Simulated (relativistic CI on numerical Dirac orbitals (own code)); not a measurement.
## Radial parameters of Bh47+

These numbers are calculated, not measured: Dirac-Coulomb-Breit CI, orbitals from a KLI potential per configuration, model QED (radiative potential, 1s self-energy scaled to tabulated hydrogen-like ionisation energies), unscaled Slater integrals (own radial code, finite nucleus).

Slater integrals F^k, G^k are unscaled and averaged over j, outside the closed core [Kr]; ζ comes from projecting the Hamiltonian with its Breit term on Σ l·s of the shell.

- 4d¹⁰4f¹³5s: ζ(4f) = 66723, G^3(4f,5s) = 59603 cm⁻¹; <r>(4f) = 0.2584, <r^2>(4f) = 0.0763, <r>(5s) = 0.4518, <r^2>(5s) = 0.2281 (bohr units).
- 4d¹⁰4f¹²5s²: F^2(4f,4f) = 410490, F^4(4f,4f) = 268290, F^6(4f,4f) = 196430, ζ(4f) = 67592 cm⁻¹; <r>(4f) = 0.2571, <r^2>(4f) = 0.07549 (bohr units).
- 4d¹⁰4f¹³5p: ζ(4f) = 66845, F^2(4f,5p) = 167430, G^2(4f,5p) = 49436, G^4(4f,5p) = 47351, ζ(5p) = 1.1253e+06 cm⁻¹; <r>(4f) = 0.2583, <r^2>(4f) = 0.07622, <r>(5p) = 0.4901, <r^2>(5p) = 0.2699 (bohr units).

Averages of the first 10 configurations, taken without configuration mixing, which lowers the lowest level and can move excited configurations by several eV; other configurations of the list can lie among them:

| Configuration | Parity | States | Average energy above the lowest level (eV) |
| --- | --- | --- | --- |
| 4d¹⁰4f¹⁴ | even | 1 | 0.1 |
| 4d¹⁰4f¹³5s | odd | 28 | 362.2 |
| 4d¹⁰4f¹²5s² | even | 91 | 740.3 |
| 4d¹⁰4f¹³5p | even | 84 | 604.2 |
| 4d¹⁰4f¹²5s5p | odd | 1092 | 978.1 |
| 4d⁹4f¹⁴5s | even | 20 | 874.1 |
| 4d¹⁰4f¹³5d | odd | 140 | 851.2 |
| 4d¹⁰4f¹²5p² | even | 1365 | 1225.2 |
| 4d⁹4f¹³5s² | odd | 140 | 1248.4 |
| 4d¹⁰4f¹²5s5d | even | 1820 | 1228.9 |

The run behind this took 2 s on one thread (processor not recorded).
